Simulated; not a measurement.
Question: The mean radii <r> (bohr) of the occupied orbitals of an atom or ion are listed with their occupations. Method: non-relativistic Kohn-Sham, LB94 model potential, spin-polarised, spherical densities, point nucleus; computed with a radial shooting solver on a logarithmic mesh with Libxc functionals.

orbital  occ.      <r>
1s down     1  0.01541
1s up       1  0.01541
2s up       1  0.06411
2s down     1  0.06410
2p up       3  0.05399
2p down     3  0.05398
3s up       1   0.1549
3s down     1   0.1549
3p up       3   0.1462
3p down     3   0.1462
3d up       5   0.1258
3d down     4   0.1258

Name the element and its charge. Open shells, if any, are filled with parallel spins first.

Answer: Z = 98, californium, charge +71: Cf71+ in [Ar] 3d9. The 1s radius gives Z: for a bare nucleus <r> = 1.5/Z, 0.01531 bohr for Z = 98, and screening makes it slightly larger (0.01541 here). The occupations add up to 27, and the charge is Z minus that.

The calculation behind this took 0.14 s of wall time on one thread (processor not recorded).
